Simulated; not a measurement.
```yaml
crystal:
  periodic: [false, false, false]
  atoms:
    - {symbol: Cr, position_ang: [-0.177949, -0.181759, 0.182931]}
    - {symbol: O, position_ang: [-0.228925, -0.120177, 1.963418]}
    - {symbol: C, position_ang: [0.689902, -0.125329, 2.714444]}
    - {symbol: C, position_ang: [0.335068, -0.119296, 4.058130]}
    - {symbol: C, position_ang: [1.933619, -0.138109, 2.376460]}
    - {symbol: C, position_ang: [2.325022, -0.145341, 1.130108]}
    - {symbol: O, position_ang: [3.556700, -0.153432, 0.967168]}
    - {symbol: C, position_ang: [3.980482, -0.168975, -0.277349]}
    - {symbol: O, position_ang: [1.650261, -0.143091, 0.179446]}
    - {symbol: H, position_ang: [-0.252797, 0.692851, 4.249205]}
    - {symbol: H, position_ang: [-0.232435, -0.943716, 4.258732]}
    - {symbol: H, position_ang: [1.141836, -0.106766, 4.677206]}
    - {symbol: H, position_ang: [2.650547, -0.143479, 3.086201]}
    - {symbol: H, position_ang: [4.995624, -0.193026, -0.225223]}
    - {symbol: H, position_ang: [3.673217, 0.663133, -0.782480]}
    - {symbol: H, position_ang: [3.632130, -0.988417, -0.776117]}
    - {symbol: O, position_ang: [-1.958471, -0.231278, 0.117193]}
    - {symbol: C, position_ang: [-2.708530, 0.688346, 0.117667]}
    - {symbol: C, position_ang: [-4.052589, 0.334917, 0.108600]}
    - {symbol: C, position_ang: [-2.369358, 1.931797, 0.129055]}
    - {symbol: C, position_ang: [-1.122676, 2.322052, 0.141840]}
    - {symbol: O, position_ang: [-0.958510, 3.553566, 0.148086]}
    - {symbol: C, position_ang: [0.286430, 3.975965, 0.168559]}
    - {symbol: O, position_ang: [-0.172674, 1.646392, 0.146112]}
    - {symbol: H, position_ang: [-4.240464, -0.260852, -0.698459]}
    - {symbol: H, position_ang: [-4.257723, -0.224068, 0.937765]}
    - {symbol: H, position_ang: [-4.670663, 1.142220, 0.085495]}
    - {symbol: H, position_ang: [-3.078444, 2.649398, 0.129847]}
    - {symbol: H, position_ang: [0.235519, 4.991430, 0.175641]}
    - {symbol: H, position_ang: [0.799331, 3.654043, -0.653075]}
    - {symbol: H, position_ang: [0.776554, 3.640762, 0.998745]}
    - {symbol: O, position_ang: [-0.114629, -1.962394, 0.229535]}
    - {symbol: C, position_ang: [-0.126735, -2.711091, -0.691138]}
    - {symbol: C, position_ang: [-0.121441, -4.055701, -0.339768]}
    - {symbol: C, position_ang: [-0.145407, -2.370001, -1.933962]}
    - {symbol: C, position_ang: [-0.148982, -1.122693, -2.322360]}
    - {symbol: O, position_ang: [-0.161499, -0.956605, -3.553569]}
    - {symbol: C, position_ang: [-0.173367, 0.289107, -3.974009]}
    - {symbol: O, position_ang: [-0.139173, -0.173717, -1.645280]}
    - {symbol: H, position_ang: [0.697641, -4.251490, 0.236897]}
    - {symbol: H, position_ang: [-0.939086, -4.254527, 0.237991]}
    - {symbol: H, position_ang: [-0.121477, -4.672725, -1.148204]}
    - {symbol: H, position_ang: [-0.156865, -3.077978, -2.652564]}
    - {symbol: H, position_ang: [-0.197555, 0.239780, -4.989286]}
    - {symbol: H, position_ang: [0.660065, 0.791042, -3.665216]}
    - {symbol: H, position_ang: [-0.991507, 0.789221, -3.624416]}
basis:
  gaussian: {orbitals: def2-mTZVPP, fitting: {mean_field: def2-universal-jkfit}}
magnetization: {spin_polarized: true, initial_magnetization: 3}
hamiltonian: {xc: {name: wPBEh}}
scf: {omitted_lower_state_checks: [starts]}
output: {forces: true}
```

```sh
$ dft run in.yaml --threads 2 --pin off --events-out ev --progress --plain --max-ram 32768MiB --backend cuda --devices 0, --max-vram 18GiB
```

It prints (some lines left out):

```
Functional definition: wPBEh
2460 factors; integrals over basis functions are off by at most 8.7e-1 eV
2460 factors; integrals over basis functions are off by at most 1.8e-7 eV
mean field evaluation 1: about -62667.4301 eV, gradient 1.0e2 eV
mean field evaluation 2: about -62567.8155 eV, gradient 2.3e2 eV
mean field evaluation 4: about -62669.8175 eV, gradient 1.2e2 eV
mean field evaluation 8: about -62709.0649 eV, gradient 1.3e1 eV
mean field evaluation 16: about -62709.5727 eV, gradient 8.9e-3 eV
mean field -62709.57265805 eV, -2304.5342891084 hartree, gradient 3.7e-5 eV, S^2 3.760939; 0 other end points of the search recorded, 0 dependent functions left out
reference -62709.57273718 eV, -2304.5342920165 hartree; 105, 102 occupied and 534, 537 virtual orbitals, 2460 factors
Total energy: -62709.57273718 eV, -2304.5342920165 hartree
Atom 0 force     0.477181     0.470968    -0.468091 eV/Å
Atom 1 force    -6.113920     0.152464    -1.626700 eV/Å
Atom 2 force     0.964213    -0.015285     2.822575 eV/Å
Atom 3 force    -0.025511     0.030098     1.659817 eV/Å
Atom 4 force     1.870035    -0.000971     2.021325 eV/Å
Atom 5 force     1.201556     0.004305     2.378462 eV/Å
Atom 6 force     4.644626     0.006201     3.425584 eV/Å
Atom 7 force     1.026281    -0.015149    -1.474813 eV/Å
Atom 8 force    -2.355419     0.108584    -6.717162 eV/Å
Atom 9 force    -1.743652     2.386672     0.650788 eV/Å
Atom 10 force    -1.681951    -2.420920     0.668228 eV/Å
Atom 11 force     2.335027     0.038809     2.011586 eV/Å
Atom 12 force     2.228452    -0.018394     2.233134 eV/Å
Atom 13 force     3.143473    -0.076891    -0.162618 eV/Å
Atom 14 force    -0.763617     2.456410    -1.679738 eV/Å
Atom 15 force    -0.872927    -2.431512    -1.662858 eV/Å
Atom 16 force     1.622000    -6.115945    -0.126819 eV/Å
Atom 17 force    -2.821573     0.968408     0.002243 eV/Å
Atom 18 force    -1.659119    -0.023757    -0.039701 eV/Å
Atom 19 force    -2.019238     1.870856    -0.017537 eV/Å
Atom 20 force    -2.377805     1.203751    -0.016896 eV/Å
Atom 21 force    -3.420887     4.649446    -0.036428 eV/Å
Atom 22 force     1.475584     1.024911     0.022813 eV/Å
Atom 23 force     6.713732    -2.360004    -0.054907 eV/Å
Atom 24 force    -0.642643    -1.767008    -2.372835 eV/Å
Atom 25 force    -0.680517    -1.656797     2.433747 eV/Å
Atom 26 force    -2.008644     2.336609    -0.070183 eV/Å
Atom 27 force    -2.231149     2.230424     0.003448 eV/Å
Atom 28 force     0.166344     3.143855     0.029089 eV/Å
Atom 29 force     1.702940    -0.803066    -2.428005 eV/Å
Atom 30 force     1.637292    -0.837836     2.460696 eV/Å
Atom 31 force     0.205018     1.611560     6.117473 eV/Å
Atom 32 force    -0.030003    -2.819665    -0.970495 eV/Å
Atom 33 force     0.023786    -1.659278     0.021052 eV/Å
Atom 34 force    -0.027858    -2.016132    -1.874439 eV/Å
Atom 35 force    -0.011851    -2.377145    -1.207086 eV/Å
Atom 36 force    -0.027606    -3.413935    -4.653734 eV/Å
Atom 37 force    -0.013822     1.477446    -1.022863 eV/Å
Atom 38 force     0.165601     6.709385     2.371022 eV/Å
Atom 39 force     2.406003    -0.663416     1.710587 eV/Å
Atom 40 force    -2.401921    -0.664137     1.711853 eV/Å
Atom 41 force     0.002093    -2.005629    -2.340352 eV/Å
Atom 42 force    -0.037939    -2.227587    -2.233610 eV/Å
Atom 43 force    -0.076946     0.171305    -3.142971 eV/Å
Atom 44 force     2.461738     1.670823     0.767256 eV/Å
Atom 45 force    -2.426457     1.667168     0.878064 eV/Å
Dipole moment:     0.259514     0.260774    -0.260483 e Å
Checks for a lower state left out: starts
```

It took 36 s on 2 threads of AMD EPYC 7R13 on a shared host and a share (18 GiB) of an NVIDIA H100 80GB HBM3, peak host memory 1.8 GiB.
